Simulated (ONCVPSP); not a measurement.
## Po (Z = 84): excitation energies, all-electron against ONCV

polonium (Po), optimised norm-conserving Vanderbilt (ONCV), made with ONCVPSP 4.0.1 (LDA (Perdew-Wang 92), scalar-relativistic). Core [Xe] 4f14 5d10, reference 6s2 6p4. Waves: 6s: rc 1.80 bohr, ncon 4, nbas 8, qcut 2.8 1/bohr, 1 projector; 6p: rc 2.05 bohr, ncon 5, nbas 9, qcut 4.6 1/bohr, 3 projectors, debl 1.8 Ha. Local part: polynomial inside 1.35 bohr (lpopt 5, dvloc0 0 Ha). Core correction: none.

Energies are relative to the spin-unpolarised reference configuration 6s2 6p4; without spin polarisation the order of configurations can differ from experiment.

(1) Give the all-electron excitation energy and the error of the potential for: 6s2 6p3; 6s2 6p2; 6s2 6p1; 6s1 6p4.

Note: ghosts flagged at negative energy: s at -155.9 eV, p at -104.9 eV; no localised positive-energy state flagged. A true bound ghost makes a file unfit for plane-wave use.

Results:

(1)

| valence configuration | charge | ΔE all-electron (eV) | error AE − PS (meV) |
| --- | --- | --- | --- |
| 6s2 6p3 | +1 | 9.427 | -1.3 |
| 6s2 6p2 | +2 | 26.706 | +8.1 |
| 6s2 6p1 | +3 | 52.576 | +56 |
| 6s1 6p4 | +1 | 21.675 | -2.8 |

Run time: the ONCVPSP run behind this took 3.4 s of wall time on one thread (processor not recorded).
